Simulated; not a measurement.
cis-FeH2(CO)4 (C4H2FeO4), relaxed as a singlet with RKS B3LYP-D4/def2-SVP, starting from the GFN2-xTB geometry. Force threshold 0.02 eV/Å.

The relaxation made no stability test and no search for a lower SCF solution. No other spin state of charge 0 was run.

Start:

```xyz
11

C     0.969    0.557   -1.177
C     0.236    0.950    1.295
C     0.960   -1.470    0.517
C    -1.601    0.666   -0.580
Fe   -0.142   -0.178   -0.013
O     1.685    1.036   -1.921
O     0.482    1.681    2.133
O     1.604   -2.348    0.845
O    -2.571    1.136   -0.945
H    -1.088   -0.866    0.861
H    -0.534   -1.165   -1.016
```

Problem. Estimate the energy that the relaxation releases and the steps that it takes.

Solution. 0.24 eV, in 6 steps; 20 s on 4 threads of Arm Neoverse V1 on a shared host. No frequencies were taken in this run, so the end may be a saddle point.

Problem. Does the start keep its bonding and symmetry?

Solution. By distances, no bond broke or formed. The bond that changes most is Fe5–H11, from 1.46 to 1.52 Å (atoms count from 1). Point group C2v at the start, C2v at the end, both within 0.05 Å.

Problem. Predict the relaxed structure.

Solution. 
Cartesian coordinates in Å:
```
C 1.0543 0.6160 -1.2620
C 0.2677 1.0372 1.3914
C 0.9121 -1.4981 0.5082
C -1.6206 0.6121 -0.5776
Fe -0.0658 -0.0822 -0.0065
O 1.7413 1.0202 -2.0789
O 0.4452 1.7142 2.2930
O 1.4551 -2.4527 0.8207
O -2.6456 0.9639 -0.9373
H -1.0556 -0.8132 0.8819
H -0.4881 -1.1173 -1.0330
```
Bond lengths: 4 × C–Fe 1.80 to 1.82 Å; 4 × C–O 1.14 Å; 2 × Fe–H 1.52 Å.
